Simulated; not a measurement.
Bk86+, configuration [Ne] 3s1.

Calculated with a radial shooting solver on a logarithmic mesh with Libxc functionals: scalar-relativistic Kohn-Sham, r2SCAN, spin-polarised, spherical densities, finite nucleus; open shells are filled with parallel spins first (spin-orbit coupling, left out, can overturn this in heavy ions); meta-GGA in the generalised Kohn-Sham scheme; Fermi nuclear charge, rms radius 5.82 fm (estimated from 0.836 A^(1/3) + 0.57 fm).

Energy parts (eV):
part                       energy
total                  -571452.91
kinetic                 734139.50
electron-nucleus      -1333783.41
Hartree                  33742.53
exchange-correlation     -5551.52

Orbitals (lengths in bohr, moments of r in powers of bohr):
orbital,occ.,eigenvalue (eV),<r^2>,<r>
1s up,1,-141313.2,0.0002243,0.01259
1s down,1,-141305.8,0.0002243,0.01259
2s up,1,-33907.49,0.003246,0.05220
2s down,1,-33900.72,0.003245,0.05220
2p up,3,-29251.34,0.002957,0.04916
2p down,3,-29244.02,0.002954,0.04914
3s up,1,-13889.59,0.01841,0.1269
3s down,0,-13800.18,0.01842,0.1269

The highest occupied level is 3s up at -13889.6 eV. Summed over all electrons, <r^2> = 0.04308 bohr^2, which gives a Langevin (diamagnetic) susceptibility term of -0.0341 x 10^-6 cm^3/mol. The electron density at the nucleus is 1.033e+07 e/bohr^3 (large components only). The density falls to 0.001 e/bohr^3 at r = 0.37 bohr. For comparison, the ionisation energy in NIST's Atomic Spectra Database is 13910 eV (theoretical). In exact Kohn-Sham theory the highest level is minus the ionisation energy, but local and semilocal functionals leave it too shallow, through self-interaction and a potential that decays too fast; potentials with the right tail come closer.

Time and hardware: the run behind this needed 0.1 s of wall time on one thread (processor not recorded).
